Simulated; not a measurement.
Results of a calculation; reference values are marked as such.
Ca+, configuration [Ar] 4s1.

Level of theory: scalar-relativistic Kohn-Sham, PBEsol, spin-polarised, spherical densities, finite nucleus; open shells are filled with parallel spins first; Fermi nuclear charge, rms radius 3.4776 fm (a radial shooting solver on a logarithmic mesh with Libxc functionals).

Energy parts (eV):
total: -18483.201
kinetic: 18606.497
electron-nucleus: -43796.108
Hartree: 7657.649
exchange-correlation: -951.238

Orbitals (lengths in bohr, moments of r in powers of bohr):
1s up: occ. 1; eigenvalue (eV) -3951.029; <r^2> 0.007957; <1/r> 19.72
1s down: occ. 1; eigenvalue (eV) -3950.997; <r^2> 0.007957; <1/r> 19.72
2s up: occ. 1; eigenvalue (eV) -420.7227; <r^2> 0.1576; <1/r> 4.042
2s down: occ. 1; eigenvalue (eV) -420.6901; <r^2> 0.1576; <1/r> 4.042
2p up: occ. 3; eigenvalue (eV) -341.4334; <r^2> 0.1332; <1/r> 3.947
2p down: occ. 3; eigenvalue (eV) -341.4024; <r^2> 0.1332; <1/r> 3.947
3s up: occ. 1; eigenvalue (eV) -53.8601; <r^2> 1.544; <1/r> 1.210
3s down: occ. 1; eigenvalue (eV) -53.7567; <r^2> 1.538; <1/r> 1.211
3p up: occ. 3; eigenvalue (eV) -34.8396; <r^2> 1.903; <1/r> 1.078
3p down: occ. 3; eigenvalue (eV) -34.6998; <r^2> 1.884; <1/r> 1.081
4s up: occ. 1; eigenvalue (eV) -9.3599; <r^2> 14.37; <1/r> 0.3636

The highest occupied level is 4s up at -9.360 eV. The spin density at the nucleus is 3.052 e/bohr^3 (1s 0.032, 2s 0.001, 3s -0.042, 4s 3.060). The density falls to 0.001 e/bohr^3 at r = 4.30 bohr. Spin moment in Bohr magnetons: 1. Summed over all electrons, <r^2> = 29.95 bohr^2, which gives a Langevin (diamagnetic) susceptibility term of -23.7 x 10^-6 cm^3/mol.

Run time: the calculation behind this needed 0.08 s of wall time on one thread (processor not recorded).
